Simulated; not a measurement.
Reaction 2 R1 → P1, each structure at its B3LYP-D3(BJ)/def2-TZVP stationary point, reached from a drawn start (curvature not checked).
R1: CS2 (SMILES [S+]#C[S-]), charge 0, multiplicity 1.
P1, C2S4 (SMILES [S+]#C[S-].[S+]#C[S-]) (charge 0, multiplicity 1):
```xyz
6

S     -1.746     0.000    -1.552
C     -1.756     0.000     0.000
S     -1.746     0.000     1.552
S      1.746     1.552     0.000
C      1.756     0.000     0.000
S      1.746    -1.552     0.000
```

P less R. No zero-point or thermal terms. One arrangement of each flexible species, with no search for the lowest. No counterpoise correction.

Cores are frozen in the correlated methods.

Codes used: unnamed code (Gaussian basis) for Hartree–Fock, density functionals and correlated methods. All values are computed, each at the level named.

Task: Estimate the reaction energy that CCSD(T)/aug-cc-pV(T+d)Z returns for this input.

Result: -2.7 kcal/mol

Task: Give the reaction energy at the level MP2/aug-cc-pV(T+d)Z.

Result: -4.2 kcal/mol

Task: Give the reaction energy at the level B3LYP/def2-TZVPPD.

Result: 1.4 kcal/mol

The program is a code for electronic structure.
